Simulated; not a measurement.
Values are calculated unless marked as measured or tabulated.
Exchange energies: the exact (Fock) value of the Kohn-Sham orbitals and density-functional approximations, as 100 (|E| - |E exact|)/|E exact|, negative where the magnitude is too small. Species: Pb3+ [Xe] 4f14 5d10 6s1; Rf3+ [Rn] 5f14 7s1. Level of theory: non-relativistic Kohn-Sham, LDA (Slater exchange, Perdew-Wang correlation), spin-polarised, spherical densities, point nucleus (a radial shooting solver on a logarithmic mesh with Libxc functionals). Every spin shell is full or empty, so the densities are truly spherical. Functionals are evaluated on that one density, not self-consistently.

functional           Pb3+      Rf3+
exact (hartree)  -358.327  -527.187
LDA                 -3.77     -3.35
B88                 +0.05     +0.08
PW86                -0.41     -0.45
OPTX                +1.92     +2.23
SOGGA               -1.80     -1.59
G96                 +0.46     +0.50
APBE                +0.23     +0.22
revTPSS             -0.91     -0.86
SCAN                +0.04     0.00
TASK                -1.79     -1.62

Of two timed runs behind this, the shorter took 0.44 s of wall time and the longer 0.52 s, on one thread (processor not recorded).
